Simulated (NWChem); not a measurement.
```json
[
 {"": "A", "SMILES": "[Br][CdH]", "formula": "CdHBr", "geometry optimised at": "PBE0/def2-SVP"},
 {"": "B", "SMILES": "[NH2][Sn][NH2]", "formula": "SnN2H4, singlet", "geometry optimised at": "PBE0/def2-SVP"},
 {"": "C", "SMILES": "[Au]([Br])<-[NH3]", "formula": "AuNH3Br", "geometry optimised at": "PBE0/def2-SVP"},
 {"": "D", "SMILES": "[Pb]([O]C)[I]", "formula": "CH3IOPb, singlet", "geometry optimised at": "PBE0/def2-SVP"}
]
```

**Question.** Rank by vertical ionisation energy (ΔSCF), lowest first, as NWChem gives it at B3LYP/def2-SVP; def2 core potentials past Kr. Flexible species stand in one conformer each, which need not be the lowest.

**Answer.** B (8.29 eV), C (8.80 eV), D (9.07 eV), A (10.54 eV)
